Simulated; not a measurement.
Coupled-cluster diagnostics for the cluster Ti₃H₂ (the lowest singlet isomer of a short search).

Geometry of the singlet (PBE0-D4/def2-TZVP):

| atom | x (Å) | y (Å) | z (Å) |
| --- | --- | --- | --- |
| Ti1 | 1.599 | 0.062 | -0.161 |
| Ti2 | -0.432 | 1.427 | 0.600 |
| Ti3 | -0.527 | -0.676 | -0.197 |
| H4 | 0.810 | -0.865 | -1.563 |
| H5 | -1.450 | 0.052 | 1.321 |

Correlated methods freeze 15 core orbitals; core or outer-core shells of Ti are correlated, in sets that lack core-valence functions. In CCSD on the charge 0 triplet the largest single amplitude is 0.34, so its Hartree–Fock determinant may place the open shell otherwise than the density functionals do. The geometry of the singlet was relaxed on an unsound state (restricted singlet, unstable towards broken spin symmetry). The geometry of the triplet was relaxed on an unsound state (⟨S²⟩ 4.26, where a pure state has 2.00). The geometry of the quintet was relaxed on an unsound state (⟨S²⟩ 7.46, where a pure state has 6.00). The structure comes from a short search, and lower isomers may exist.

Geometry of the charge 0 triplet (PBE0-D4/def2-TZVP):

Cartesian coordinates in Å:
```
Ti -1.5226 -1.0000 -0.1077
Ti 1.1581 -1.2993 -0.0426
Ti 0.1507 0.9703 -0.0646
H -1.7509 0.8946 0.1088
H 1.9647 0.4344 0.1060
```

Geometry of the charge 0 quintet (PBE0-D4/def2-TZVP):

```xyz
5

Ti   -1.226    1.314   -0.026
Ti   -0.380   -0.615    1.521
Ti    0.619   -0.357   -0.658
H    -0.237    1.072   -1.654
H     1.223   -1.414    0.817
```

Estimate the CCSD(T) correlation energy, the shares of MP2 and (T), T1 and the reference's ⟨S²⟩ for: charge 0, singlet, own geometry in def2-TZVP; charge 0, triplet, own geometry in def2-TZVP; charge 0, quintet, own geometry in def2-TZVP; and the rough time on 4 threads of Arm Neoverse V1 on a shared host.


```
                          state      basis  correlation (eV)  MP2 share (%)  (T) share (%)     T1  ⟨S²⟩ (pure)  wall time                                                                  remarks
charge 0, singlet, own geometry  def2-TZVP           -35.787           80.8           11.2  0.165  0.00 (0.00)    2.3 min        flagged by the program, large T1 (0.165), restricted SCF unstable
charge 0, triplet, own geometry  def2-TZVP           -26.851           83.1            5.5  0.109  5.31 (2.00)    5.3 min                          large T1 (0.109), spin-contaminated (⟨S²⟩ 5.31)
charge 0, quintet, own geometry  def2-TZVP           -26.864           83.7            5.4  0.158  8.36 (6.00)      9 min  flagged by the program, large T1 (0.158), spin-contaminated (⟨S²⟩ 8.36)
```
Customary marks for T1 are 0.02 (closed shells), 0.045 (open shells) and about 0.05 (3d metals). T1 exceeds 0.02 in 3 of 3 rows and 0.045 in 3; the higher it lies, the less the single-reference result can be trusted.
